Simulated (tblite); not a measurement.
Species: C3H6FNSi.
Numbering: `[H]/[N:4]=[CH:3]\[C:2](=[CH2:1])[SiH2:5][F:6]` (hydrogens: H7, H8 on C1; H9 on C3; H10 on N4; H11, H12 on Si5)

Computed geometry: GFN2-xTB, gas phase.

List the bond lengths, angles and torsions at this level.

```
            bond  length (Å)   order
           C1=C2       1.335  double
           C2–C3       1.469  single
           C3=N4       1.257  double
          C2–Si5       1.893  single
          Si5–F6       1.614  single
           C1–H7       1.078  single
           C1–H8       1.080  single
           C3–H9       1.089  single
          N4–H10       1.020  single
Si5–H11, Si5–H12       1.455  single
```

Bonds in one row agree within 0.01 Å and their mean is given. Orders are formal, as drawn. A selection of angles:
```
      angle  degrees
   C2–C1–H7    122.3
   C2–C1–H8    121.8
   H7–C1–H8    116.0
   C1–C2–C3    118.5
  C1–C2–Si5    121.9
  C3–C2–Si5    119.6
   C2–C3–N4    128.6
   C2–C3–H9    115.6
   N4–C3–H9    115.8
  C3–N4–H10    115.3
  C2–Si5–F6    108.2
 C2–Si5–H11    111.3
 F6–Si5–H11    104.9
H11–Si5–H12    115.1
```

Dihedral angles: C1–C2–C3–N4 -174° (antiperiplanar); C1–C2–Si5–F6 119° (anticlinal); H10–N4–C3–C2 1° (synperiplanar). The mirror-image conformer, all signs reversed, is as good.

The C–C distances run from 1.335 Å (C1=C2, drawn double) to 1.469 Å (C2–C3, drawn single), a spread of 0.134 Å. Si5 (fluorine-bound silicon) is distorted tetrahedral (angles from 104.7° to 115.1°). Of the pairs four or more bonds apart, Si5···H10 is among the closest relative to their van der Waals radii: 2.76 Å, 84 % of the sum of Bondi's values. N4 (imine nitrogen) is bent (angle 115.3°).

Point group: C1 (no symmetry element, even within 0.4 Å). Its GFN2-xTB frequencies are all real (lowest 48 cm⁻¹). The numbers are those of one conformer.

Wall time of the runs with 12 atoms in the input: GFN2-xTB harmonic vibrations run, 0.45 s; GFN2-xTB geometry optimisation, 0.54 s. They ran on one thread of Arm Neoverse N1. The times give a sense of scale, and aren't a controlled comparison. The hosts were shared with other jobs.
